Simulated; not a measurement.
Results of a calculation; reference values are marked as such.
Problem. These are the eigenvalues of the occupied orbitals of an atom or ion with whole-number occupations (eV). Code: a radial shooting solver on a logarithmic mesh with Libxc functionals. Model: scalar-relativistic Kohn-Sham, r2SCAN, spin-polarised, spherical densities, finite nucleus; meta-GGA in the generalised Kohn-Sham scheme; Fermi nuclear charge, rms radius of each element as measured or else 0.836 A^(1/3) + 0.57 fm.

orbital  eigenvalue
1s up     -95981.05
1s down   -95980.99
2s up     -17440.49
2s down   -17440.49
2p up     -14836.27
2p down   -14836.24
3s up     -4274.951
3s down   -4274.931
3p up     -3533.092
3p down   -3533.065
3d up     -2808.347
3d down   -2808.319
4s up     -1021.404
4s down   -1021.348
4p up     -777.4609
4p down   -777.4051
4d up     -504.1130
4d down   -504.0486
4f up     -205.6283
4f down   -205.5546
5s up     -198.8587
5s down   -198.6894
5p up     -128.5950
5p down   -128.4890
5d up      -49.6562
5d down    -49.4306
6s up      -29.1694
6s down    -27.4600
6p up      -15.4945
6p down    -13.5976

Which element is it, and in what charge state? The configuration may be excited. Open shells, if any, are filled with parallel spins first.

Solution. Z = 85, astatine, charge +1: At+ in [Hg] 6p4. The list shows which subshells hold electrons but not how many an open one holds; the 1s level, -3527.2 hartree, gives Z - s = 84.0 by -(Z - s)^2/2, which with screening and relativity narrows Z to a few neighbours, and the depths of the outer levels then fix element, charge and occupations together.

The run behind this needed 0.36 s of wall time on one thread (processor not recorded).
